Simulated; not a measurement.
Consider the redistribution: `BSBS` + `C[SiH](F)[SeH]` → `B[SiH](F)[SeH]` + `CSBS`.

Program: an electronic-structure code. Geometries: PBE0-D4/def2-TZVP. ΔE: electronic, gas phase. CBS: MP2 limit from def2 TZ/QZ plus the TZ coupled-cluster correction, frozen cores. DFT in def2-TZVPP. B3LYP here is the variant with VWN-RPA as its local correlation; programs differ in this. For Se outer-core shells are correlated without core-valence functions, which leaves a few kJ/mol of doubt a bond. Scalar relativity is left out up to krypton. One conformer a species, not always the lowest. Close contacts that the SMILES don't draw, and that count in the energies: Se···B 2.25 Å in `B[SiH](F)[SeH]`.

Is it downhill or uphill in electronic energy at CCSD(T)/CBS, and by how much? (An estimate is asked.)

Computed: Uphill: ΔE = +1.54 eV.

What do these levels give: PBE-D4, r2SCAN-D4, PBE0-D4, B3LYP-D4, ωB97X-V, ωB97M-V, B2PLYP, PBE, B3LYP, CCSD(T)/def2-TZVPP, HF/def2-QZVPP, MP2/CBS(def2)? (An estimate is asked.)

Computed: PBE-D4 1.18, r2SCAN-D4 1.38, PBE0-D4 1.33, B3LYP-D4 1.49, ωB97X-V 1.51, ωB97M-V 1.50, B2PLYP 1.54, PBE 1.19, B3LYP 1.50, CCSD(T)/def2-TZVPP 1.52, HF/def2-QZVPP 2.03, MP2/CBS(def2) 1.56 eV.

Largest T1 diagnostic among the species: 0.015.

In def2-TZVPP, CCSD(T) changes the Hartree–Fock value by −0.51 eV (the triples alone add −0.08 eV) and MP2 changes it by −0.49 eV. From PBE to PBE0 (25 % exact exchange), in def2-TZVPP and without D4, ΔE moves by +0.15 eV.

Wall-clock times of runs on species here (8 to 9 atoms): PBE-D4/def2-TZVPP single point (4 runs), 2.1 to 7.5 s each; r2SCAN-D4/def2-TZVPP single point (4 runs), 3.8 to 8 s each; MP2/def2-QZVPP single point (4 runs), 15 to 38 s each; PBE0-D4/def2-TZVP vibrational analysis (3 runs), 89 s to 3.9 min each. They ran on 2 to 4 threads of various Arm Neoverse and Intel Xeon processors. The hosts were shared with other jobs. The program was a development build.
